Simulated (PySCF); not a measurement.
PySCF job for BeO, SMILES [Be]=[O], ωB97X/def2-TZVPD. Coordinates come from a B3LYP-D3(BJ)/def2-TZVPD optimisation.

```python
import numpy as np
from pyscf import gto, scf, dft, lo
from pyscf.data import radii
from pyscf.prop.polarizability import rks as pol

mol = gto.M(
    atom='''
    Be    0.00000000    0.00000000   -0.88249022
    O     0.00000000    0.00000000    0.44124511
    ''',
    basis='def2-TZVPD',
    charge=0,
    spin=0,
    symmetry=True,
    symmetry_subgroup='C2v',
    max_memory=1600,
    verbose=4,
)
mf = dft.RKS(mol, xc='wb97x').density_fit(auxbasis='def2-universal-jkfit')
mf.grids.level = 3
mf.conv_tol = 1e-10
mf.max_cycle = 100
mf.kernel()
mf.analyze()

dm = mf.make_rdm1()
dma, dmb = (dm[0], dm[1]) if dm.ndim == 3 else (dm / 2, dm / 2)
S, Zs, sl = mol.intor('int1e_ovlp'), mol.atom_charges(), mol.aoslice_by_atom()[:, 2:]
def atom_sum(d, blocks=sl):
    return np.array([d[p0:p1].sum() for p0, p1 in blocks])
pop = {'Mulliken': (atom_sum(np.diag(dma @ S)), atom_sum(np.diag(dmb @ S)))}
for name, c in (('lowdin', lo.orth_ao(mol, 'lowdin', pre_orth_ao=None)), ('meta_lowdin', lo.orth_ao(mol, 'meta_lowdin'))):
    c = S @ c
    pop[name] = (atom_sum(np.diag(c.T @ dma @ c)), atom_sum(np.diag(c.T @ dmb @ c)))
orbo = mf.mo_coeff[:, mf.mo_occ > 0]
c = S @ lo.vec_lowdin(lo.iao.iao(mol, orbo), S)
ref = lo.iao.reference_mol(mol).aoslice_by_atom()[:, 2:]
pop['IAO'] = (atom_sum(np.diag(c.T @ dma @ c), ref), atom_sum(np.diag(c.T @ dmb @ c), ref))
for name, (a, b) in pop.items():
    print(name, 'charges', (Zs - a - b).round(4), 'spin', (a - b).round(4))
PS, RS = (dma + dmb) @ S, (dma - dmb) @ S
mayer = np.array([[(PS[a:b, c:d] * PS[c:d, a:b].T + RS[a:b, c:d] * RS[c:d, a:b].T).sum() for c, d in sl] for a, b in sl])
c = S @ lo.orth_ao(mol, 'lowdin', pre_orth_ao=None)
wa, wb = c.T @ dma @ c, c.T @ dmb @ c
wiberg = np.array([[2 * (wa[a:b, e:f]**2 + wb[a:b, e:f]**2).sum() for e, f in sl] for a, b in sl])
for i in range(mol.natm):
    for j in range(i):
        if max(mayer[i, j], wiberg[i, j]) > 0.1:
            print(f'bond order {mol.atom_symbol(j)}{j + 1}-{mol.atom_symbol(i)}{i + 1}: Mayer {mayer[i, j]:.3f}, Wiberg (Lowdin) {wiberg[i, j]:.3f}')
# multipoles about the centre of nuclear charge
Zn = np.array([gto.charge(mol.atom_pure_symbol(i)) for i in range(mol.natm)])
O = Zn @ mol.atom_coords() / Zn.sum()
R = mol.atom_coords() - O
with mol.with_common_orig(O):
    r, rr = mol.intor('int1e_r'), mol.intor('int1e_rr').reshape(3, 3, mol.nao, mol.nao)
dip = (Zs @ R - np.einsum('xij,ij->x', r, dma + dmb)) * 2.541746473
q2 = np.einsum('a,ax,ay->xy', Zs, R, R) - np.einsum('xyij,ij->xy', rr, dma + dmb)
quad = (1.5 * q2 - 0.5 * np.trace(q2) * np.eye(3)) * 1.3450342
print('dipole / D', dip.round(4), 'traceless quadrupole (Buckingham) / D A', quad.round(4))
# charges fitted to the electrostatic potential on shells of 1.4 to 2.0 van der Waals radii
rv = radii.VDW[Zn]
leb = dft.LebedevGrid.MakeAngularGrid(50)[:, :3]
pts = np.vstack([p for s in (1.4, 1.6, 1.8, 2.0) for i in range(mol.natm) for p in [mol.atom_coord(i) + s * rv[i] * leb]
                 for p in [p[(np.linalg.norm(p[:, None] - mol.atom_coords(), axis=2) >= s * rv - 1e-6).all(1)]]])
A = 1 / np.linalg.norm(pts[:, None] - mol.atom_coords(), axis=2)
V = A @ Zs - np.hstack([np.einsum('gij,ij->g', mol.intor('int1e_grids', grids=p), dma + dmb) for p in np.array_split(pts, 40)])
n = mol.natm
esp = np.linalg.solve(np.block([[A.T @ A, np.ones((n, 1))], [np.ones((1, n)), np.zeros((1, 1))]]), np.r_[A.T @ V, mol.charge])[:n]
print('ESP charges', esp.round(4))
p = pol.Polarizability(mf)
p.max_cycle_cphf = 60
try:
    alpha = p.polarizability()
except RuntimeError as err:
    print('polarisability failed:', err)
```

Program output:

```
PySCF version 2.14.0

[INPUT] verbose = 4
[INPUT] num. atoms = 2
[INPUT] num. electrons = 12
[INPUT] charge = 0
[INPUT] spin (= nelec alpha-beta = 2S) = 0
[INPUT] symmetry True subgroup C2v
[INPUT] Mole.unit = angstrom
[INPUT] Symbol           X                Y                Z      unit          X                Y                Z       unit  Magmom
[INPUT]  1 Be     0.000000000000   0.000000000000  -0.882490220000 AA    0.000000000000   0.000000000000  -1.667664823407 Bohr   0.0
[INPUT]  2 O      0.000000000000   0.000000000000   0.441245110000 AA    0.000000000000   0.000000000000   0.833832411704 Bohr   0.0

nuclear repulsion = 12.7923387445132
point group symmetry = Coov, use subgroup C2v
symmetry origin: [0. 0. 0.]
symmetry axis x: [1. 0. 0.]
symmetry axis y: [0. 1. 0.]
symmetry axis z: [0. 0. 1.]
num. orbitals of irrep A1 = 29
num. orbitals of irrep A2 = 5
num. orbitals of irrep B1 = 14
num. orbitals of irrep B2 = 14
number of shells = 24
number of NR pGTOs = 86
number of NR cGTOs = 62
basis = def2-TZVPD
ecp = {}


[settings echo left out]
init E= -89.9020862274593
HOMO (B1) = -0.493458500331497  LUMO (A1) = -0.199747581022169  gap/eV = 7.99228
cycle= 1 E= -89.6223838595913  delta_E= 0.28  |g|= 1.11  |ddm|= 1.64
HOMO (B2) = -0.103928363065945  LUMO (A1) = -0.0290024739881893  gap/eV = 2.03884
cycle= 2 E= -87.7757886033607  delta_E= 1.85  |g|= 2.87  |ddm|= 2.37
HOMO (B1) = -0.375700529735497  LUMO (A1) = -0.0847801338832674  gap/eV = 7.91635
cycle= 3 E= -89.8946652128247  delta_E= -2.12  |g|= 0.161  |ddm|= 1.88
HOMO (B1) = -0.355725289422239  LUMO (A1) = -0.0784936619426624  gap/eV = 7.54386
cycle= 4 E= -89.9047057668322  delta_E= -0.01  |g|= 0.0283  |ddm|= 0.373
HOMO (B2) = -0.359267303613972  LUMO (A1) = -0.0713858561903002  gap/eV = 7.83365
cycle= 5 E= -89.9054485815111  delta_E= -0.000743  |g|= 0.0121  |ddm|= 0.0622
HOMO (B1) = -0.360184721506979  LUMO (A1) = -0.0693187356903344  gap/eV = 7.91487
cycle= 6 E= -89.9057478548593  delta_E= -0.000299  |g|= 0.00549  |ddm|= 0.0532
HOMO (B1) = -0.359301064730063  LUMO (A1) = -0.0676563430630601  gap/eV = 7.93606
cycle= 7 E= -89.9058398804329  delta_E= -9.2e-05  |g|= 0.00228  |ddm|= 0.0427
HOMO (B2) = -0.358753201687767  LUMO (A1) = -0.0674830851292327  gap/eV = 7.92586
cycle= 8 E= -89.9058472955921  delta_E= -7.42e-06  |g|= 0.000644  |ddm|= 0.0123
HOMO (B1) = -0.358549093289916  LUMO (A1) = -0.0674866405972558  gap/eV = 7.92021
cycle= 9 E= -89.9058475378673  delta_E= -2.42e-07  |g|= 4.62e-05  |ddm|= 0.00208
HOMO (B1) = -0.358548229651833  LUMO (A1) = -0.0674777292076634  gap/eV = 7.92043
cycle= 10 E= -89.9058475402285  delta_E= -2.36e-09  |g|= 1.62e-05  |ddm|= 0.000279
HOMO (B1) = -0.358549684403313  LUMO (A1) = -0.0674792257526597  gap/eV = 7.92043
cycle= 11 E= -89.9058475404192  delta_E= -1.91e-10  |g|= 4.41e-06  |ddm|= 4.79e-05
HOMO (B1) = -0.358548869882641  LUMO (A1) = -0.0674788340639054  gap/eV = 7.92042
cycle= 12 E= -89.9058475404246  delta_E= -5.36e-12  |g|= 6e-07  |ddm|= 8.87e-06
HOMO (B2) = -0.35854902055585  LUMO (A1) = -0.0674788033218334  gap/eV = 7.92042
Extra cycle  E= -89.9058475404246  delta_E= -2.84e-14  |g|= 7.13e-07  |ddm|= 1.69e-06
converged SCF energy = -89.9058475404246
**** SCF Summaries ****
Total Energy =                         -89.905847540424602
Nuclear Repulsion Energy =              12.792338744513227
One-electron Energy =                 -149.241215526458376
Two-electron Energy =                   46.543029241520550
Two-electron Coulomb Energy =           57.983774124078657
DFT Exchange-Correlation Energy =      -11.440744882558105
HOMO-LUMO gap [eV] =                     7.920424040080069
Wave-function symmetry = A1
occupancy for each irrep:     A1   A2   B1   B2
                               4    0    1    1
**** MO energy ****
MO #1 (A1 #1), energy= -19.1065449452963 occ= 2
MO #2 (A1 #2), energy= -4.17095961232681 occ= 2
MO #3 (A1 #3), energy= -0.96378255940478 occ= 2
MO #4 (A1 #4), energy= -0.395895540297584 occ= 2
MO #5 (B1 #1), energy= -0.35854902055585 occ= 2
MO #6 (B2 #1), energy= -0.35854902055585 occ= 2
MO #7 (A1 #5), energy= -0.0674788033218334 occ= 0
MO #8 (B1 #2), energy= 0.0499584293003455 occ= 0
MO #9 (B2 #2), energy= 0.049958429300347 occ= 0
MO #10 (A1 #6), energy= 0.0548346736236844 occ= 0
MO #11 (A1 #7), energy= 0.0955229170492586 occ= 0
MO #12 (B1 #3), energy= 0.127190453860956 occ= 0
MO #13 (B2 #3), energy= 0.127190453860956 occ= 0
MO #14 (A1 #8), energy= 0.186981180009926 occ= 0
MO #15 (A1 #9), energy= 0.209855316184004 occ= 0
MO #16 (B1 #4), energy= 0.210067377938402 occ= 0
MO #17 (B2 #4), energy= 0.210067377938404 occ= 0
MO #18 (A1 #10), energy= 0.3240826791193 occ= 0
MO #19 (B1 #5), energy= 0.354082360161059 occ= 0
MO #20 (B2 #5), energy= 0.354082360161059 occ= 0
MO #21 (A1 #11), energy= 0.41602225089061 occ= 0
MO #22 (A2 #1), energy= 0.416022339731115 occ= 0
MO #23 (A1 #12), energy= 0.461763643384188 occ= 0
MO #24 (B1 #6), energy= 0.581716546750393 occ= 0
MO #25 (B2 #6), energy= 0.581716546750394 occ= 0
MO #26 (A1 #13), energy= 0.600620203881145 occ= 0
MO #27 (A1 #14), energy= 0.606736498790931 occ= 0
MO #28 (A2 #2), energy= 0.606736740662622 occ= 0
MO #29 (A1 #15), energy= 0.607705838188338 occ= 0
MO #30 (B1 #7), energy= 0.718342689345275 occ= 0
MO #31 (B2 #7), energy= 0.718342689345275 occ= 0
MO #32 (B1 #8), energy= 0.907557663678222 occ= 0
MO #33 (B2 #8), energy= 0.907557663678219 occ= 0
MO #34 (A1 #16), energy= 0.973518141883023 occ= 0
MO #35 (A1 #17), energy= 1.01415808321389 occ= 0
MO #36 (A1 #18), energy= 1.20615883549873 occ= 0
MO #37 (A1 #19), energy= 1.88242673850916 occ= 0
MO #38 (A2 #3), energy= 1.88242895132117 occ= 0
MO #39 (B1 #9), energy= 1.93769785148712 occ= 0
MO #40 (B2 #9), energy= 1.93769785148712 occ= 0
MO #41 (A1 #20), energy= 2.306763544789 occ= 0
MO #42 (B1 #10), energy= 2.89103264380901 occ= 0
MO #43 (B2 #10), energy= 2.89103264380901 occ= 0
MO #44 (A1 #21), energy= 3.22649737453505 occ= 0
MO #45 (A1 #22), energy= 3.30101503177728 occ= 0
MO #46 (B1 #11), energy= 5.31713962702637 occ= 0
MO #47 (B2 #11), energy= 5.31713962702639 occ= 0
MO #48 (A1 #23), energy= 5.31754853831167 occ= 0
MO #49 (A2 #4), energy= 5.31755139462335 occ= 0
MO #50 (B1 #12), energy= 5.33248835859707 occ= 0
MO #51 (B2 #12), energy= 5.33248835859708 occ= 0
MO #52 (A1 #24), energy= 5.3840733580432 occ= 0
MO #53 (B1 #13), energy= 5.71702360653242 occ= 0
MO #54 (B2 #13), energy= 5.71702360653241 occ= 0
MO #55 (A1 #25), energy= 6.38447248995178 occ= 0
MO #56 (A1 #26), energy= 6.54393316908803 occ= 0
MO #57 (A2 #5), energy= 6.54394436576696 occ= 0
MO #58 (B1 #14), energy= 6.600624049657 occ= 0
MO #59 (B2 #14), energy= 6.60062404965699 occ= 0
MO #60 (A1 #27), energy= 6.69256081924721 occ= 0
MO #61 (A1 #28), energy= 7.87378106005118 occ= 0
MO #62 (A1 #29), energy= 43.4762717310373 occ= 0
 ** Mulliken pop on meta-lowdin orthogonal AOs  **
 ** Mulliken pop  **
pop of  0 Be 1s           1.99977
pop of  0 Be 2s           0.24795
pop of  0 Be 3s           0.00233
pop of  0 Be 4s           0.00009
pop of  0 Be 5s           0.00003
pop of  0 Be 2px          0.12917
pop of  0 Be 2py          0.12917
pop of  0 Be 2pz          0.01246
pop of  0 Be 3px          0.00615
pop of  0 Be 3py          0.00615
pop of  0 Be 3pz          0.00914
pop of  0 Be 4px          0.00019
pop of  0 Be 4py          0.00019
pop of  0 Be 4pz          0.00231
pop of  0 Be 5px          0.00131
pop of  0 Be 5py          0.00131
pop of  0 Be 5pz          0.00281
pop of  0 Be 3dxy         0.00000
pop of  0 Be 3dyz         0.00002
pop of  0 Be 3dz^2        0.00174
pop of  0 Be 3dxz         0.00002
pop of  0 Be 3dx2-y2      0.00000
pop of  1 O 1s            1.99996
pop of  1 O 2s            1.89517
pop of  1 O 3s            0.00233
pop of  1 O 4s            0.00134
pop of  1 O 5s            0.00036
pop of  1 O 6s            0.00003
pop of  1 O 2px           1.79617
pop of  1 O 2py           1.79617
pop of  1 O 2pz           1.80528
pop of  1 O 3px           0.03396
pop of  1 O 3py           0.03396
pop of  1 O 3pz           0.00258
pop of  1 O 4px           0.00103
pop of  1 O 4py           0.00103
pop of  1 O 4pz           0.00240
pop of  1 O 5px           0.00064
pop of  1 O 5py           0.00064
pop of  1 O 5pz           0.00015
pop of  1 O 3dxy          0.00000
pop of  1 O 3dyz          0.01350
pop of  1 O 3dz^2         0.00891
pop of  1 O 3dxz          0.01350
pop of  1 O 3dx2-y2       0.00000
pop of  1 O 4dxy          0.00000
pop of  1 O 4dyz          0.01121
pop of  1 O 4dz^2         0.00059
pop of  1 O 4dxz          0.01121
pop of  1 O 4dx2-y2       0.00000
pop of  1 O 5dxy          0.00000
pop of  1 O 5dyz          0.00613
pop of  1 O 5dz^2         0.00174
pop of  1 O 5dxz          0.00613
pop of  1 O 5dx2-y2       0.00000
pop of  1 O 4f-3          0.00000
pop of  1 O 4f-2          0.00000
pop of  1 O 4f-1          0.00051
pop of  1 O 4f+0          0.00053
pop of  1 O 4f+1          0.00051
pop of  1 O 4f+2          0.00000
pop of  1 O 4f+3          0.00000
 [note: PySCF takes these on meta-Lowdin orbitals]
 ** Mulliken atomic charges  **
charge of    0Be =      1.44769
charge of    1O =     -1.44769
Dipole moment(X, Y, Z, Debye):  0.00000,  0.00000, -6.82775
Mulliken charges [-0.0388  0.0388] spin [0. 0.]
lowdin charges [ 0.5443 -0.5443] spin [0. 0.]
meta_lowdin charges [ 1.4477 -1.4477] spin [0. 0.]
IAO charges [ 1.7437 -1.7437] spin [0. 0.]
bond order Be1-O2: Mayer 2.472, Wiberg (Lowdin) 2.457
dipole / D [ 0.      0.     -6.8278] traceless quadrupole (Buckingham) / D A [[-3.5049  0.      0.    ]
 [ 0.     -3.5049  0.    ]
 [ 0.      0.      7.0097]]
ESP charges [ 1.067 -1.067]
Isotropic polarizability 25.5132411125
Polarizability anisotropy 1.1438879927
```

The run converged.

Cost: around 2.4 core-seconds (rough).
